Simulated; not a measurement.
`C[SiH2][NH][ZnH]` and `BN[SiH2]C` differ in one atom or group.

PBE0-D4/def2-TZVP geometries, multiplicity 1. Each molecule was computed in one conformer, which needn't be the lowest.

Scalar relativity is left out up to krypton.

```
                                      property  `C[SiH2][NH][ZnH]`
       HOMO–LUMO gap (ωB97M-V/def2-TZVPP) / eV               10.16
zero-point energy (PBE0-D4/def2-TZVP) / kJ/mol               198.9
         LUMO energy (ωB97M-V/def2-TZVPP) / eV                0.90
          HOMO–LUMO gap (PBE0/def2-TZVPP) / eV                6.52
size of the dipole moment (PBE/def2-TZVPP) / D                0.86
            HOMO energy (PBE0/def2-TZVPP) / eV               -6.95
```

(1) Give the same properties after the change, and the shifts. (Best estimate.)

Answers

(1) The calculation gave: 
```csv
property,`BN[SiH2]C`,shift
HOMO–LUMO gap (ωB97M-V/def2-TZVPP) / eV,12.32,2.16
zero-point energy (PBE0-D4/def2-TZVP) / kJ/mol,242.6,43.7
LUMO energy (ωB97M-V/def2-TZVPP) / eV,1.74,0.84
HOMO–LUMO gap (PBE0/def2-TZVPP) / eV,8.22,1.70
size of the dipole moment (PBE/def2-TZVPP) / D,2.00,1.14
HOMO energy (PBE0/def2-TZVPP) / eV,-8.29,-1.34
```

With PBE0 the HOMO falls by 1.34 eV and the LUMO rises by 0.36 eV, so the gap widens by about 1.70 eV. PBE moves the HOMO by -1.35 eV and ωB97M-V by -1.31 eV. The zero-point energy changes by 43.7 kJ/mol with +3 modes. Dipoles are sizes alone; their direction can turn.

Positive LUMOs are unbound, so they and the gaps depend on the basis.

Wall-clock times of runs on species here (11 to 12 atoms): PBE0-D4/def2-TZVPP single point (2 runs), 2.9 to 5 s each; B97M-V/def2-TZVPP single point (2 runs), 6.5 to 14 s each; wB97M-V/def2-TZVPP single point (2 runs), 9 to 15 s each; PBE0-D4/def2-TZVP relaxation (2 runs), 37 to 52 s each; PBE0-D4/def2-TZVP vibrational analysis (2 runs), 2.6 to 3.8 min each. They ran on 2 to 4 threads of Intel Xeon Platinum 8488C (where recorded). Some hosts were shared, and the program was a development build.
